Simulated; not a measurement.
Reactions of CH$_{3}$ClSZn (`C[S][Zn][Cl]`).

Isolated molecules relaxed with PBE0-D4/def2-TZVP; ΔE leaves out vibrations. CCSD(T)/CBS is the MP2 limit (def2-TZVPP, def2-QZVPP) plus CCSD(T) − MP2 in def2-TZVPP, frozen cores. This one scheme is used for every species. Functionals use def2-TZVPP. Triplets are unrestricted, without spin–orbit coupling. For Br outer-core shells are correlated without core-valence functions, which leaves a few kJ/mol of doubt a bond. Scalar relativity is left out up to krypton. One conformer a species, not always the lowest.

```json
{"reaction": "`C[S][Zn][Cl]` + HBr → `C[S][Zn][Br]` + HCl", "r2SCAN-D4 (kcal/mol)": "-3.6", "HF/CBS(def2) (kcal/mol)": "-4.4"}
{"reaction": "`C[S][Zn][Cl]` → `[CH2]` (triplet) + `[SH][Zn][Cl]`", "r2SCAN-D4 (kcal/mol)": "93.1", "HF/CBS(def2) (kcal/mol)": "62.3"}
{"reaction": "`C[S][Zn][Cl]` + NH₃ → `C[S][Zn][NH2]` + HCl", "r2SCAN-D4 (kcal/mol)": "28.7", "HF/CBS(def2) (kcal/mol)": "35.6"}
{"reaction": "`C[S][Zn][Cl]` + H₂O → `C[S][Zn][OH]` + HCl", "r2SCAN-D4 (kcal/mol)": "22.6", "HF/CBS(def2) (kcal/mol)": "27.9"}
{"reaction": "`C[S][Zn][Cl]` + `[Br][Zn][Br]` → `[Cl][Zn][Br]` + `C[S][Zn][Br]`", "r2SCAN-D4 (kcal/mol)": "0.2", "HF/CBS(def2) (kcal/mol)": "0.1"}
{"reaction": "`C[S][Zn][Cl]` + H₂S → `[SH][Zn][Cl]` + CH₃SH", "r2SCAN-D4 (kcal/mol)": "-2.6", "HF/CBS(def2) (kcal/mol)": "-4.1"}
{"reaction": "`C[S][Zn][Cl]` + H–F → `C[S][Zn][F]` + HCl", "r2SCAN-D4 (kcal/mol)": "14.1", "HF/CBS(def2) (kcal/mol)": "15.9"}
{"reaction": "`C[S][Zn][Cl]` + H–F → `[F][Zn][Cl]` + CH₃SH", "r2SCAN-D4 (kcal/mol)": "4.8", "HF/CBS(def2) (kcal/mol)": "-0.4"}
{"reaction": "`C[S][Zn][Cl]` + `CC(C)OBS` → `CC(C)[O][Zn][Cl]` + `CSBS`", "r2SCAN-D4 (kcal/mol)": "22.2", "HF/CBS(def2) (kcal/mol)": "29.1"}
```

Q: Give the CCSD(T)/CBS values in the same order. (Estimate.)

A: Computed: -4.2, 98.1, 29.2, 23.6, 0.1, -2.7, 15.5, 5.1, 23.3 kcal/mol.

Largest T1 diagnostic: 0.016, for `[F][Zn][Cl]`.

Wall times of runs on species here (2 to 15 atoms): CCSD(T)/def2-TZVPP single point (10 runs), 0.25 to 89 s each on 2 to 4 threads, plus one NVIDIA H100 GPU for one of the runs; MP2/def2-QZVPP single point (2 runs), 31 to 38 s each on 2 threads, plus one NVIDIA H100 GPU for one of the runs. They ran on various AMD EPYC and Intel Xeon processors (where recorded). Some hosts and some GPUs were shared with other jobs. The program was a development build.
